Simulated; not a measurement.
Question: Cm51+, 45 electrons, occupied as [Kr] 4d9. Calculated with a radial shooting solver on a logarithmic mesh with Libxc functionals: scalar-relativistic Kohn-Sham, r2SCAN, spin-polarised, spherical densities, finite nucleus; open shells are filled with parallel spins first (spin-orbit coupling, left out, can overturn this in heavy ions); meta-GGA in the generalised Kohn-Sham scheme; Fermi nuclear charge, rms radius 5.8153 fm. Some entries of the table are withheld. Estimate them.

orbital  occ.  eigenvalue (hartree)  <1/r> (bohr^-1)  <r> (bohr)
1s up       1             -4827.832            132.6     0.01280
1s down     1             -4827.832            132.6     0.01280
2s up       1             -994.5590            31.31     0.05370
2s down     1             -994.4781            31.31     0.05370
2p up       3             -830.6247            25.52     0.05064
2p down     3             -830.5555            25.52     0.05064
3s up       1             -322.7522            11.60      0.1376
3s down     1             -322.7344            11.60      0.1376
3p up       3             -277.2852            9.993      0.1423
3p down     3             -277.2617            9.993      0.1423
3d up       5                   (1)            9.203      0.1296
3d down     5                   (2)            9.202      0.1296
4s up       1             -142.9555              (3)      0.2812
4s down     1             -142.7958              (4)      0.2813
4p up       3             -126.7075              (5)      0.2976
4p down     3             -126.5527              (6)      0.2976
4d up       5             -112.2435            4.461      0.2976
4d down     4             -112.0850            4.460      0.2976

Answer: 
(1) 3d up eigenvalue (hartree): -240.9542
(2) 3d down eigenvalue (hartree): -240.8975
(3) 4s up <1/r> (bohr^-1): 5.427
(4) 4s down <1/r> (bohr^-1): 5.425
(5) 4p up <1/r> (bohr^-1): 4.825
(6) 4p down <1/r> (bohr^-1): 4.823

Time and hardware: the calculation behind this took 0.17 s on one thread (processor not recorded).
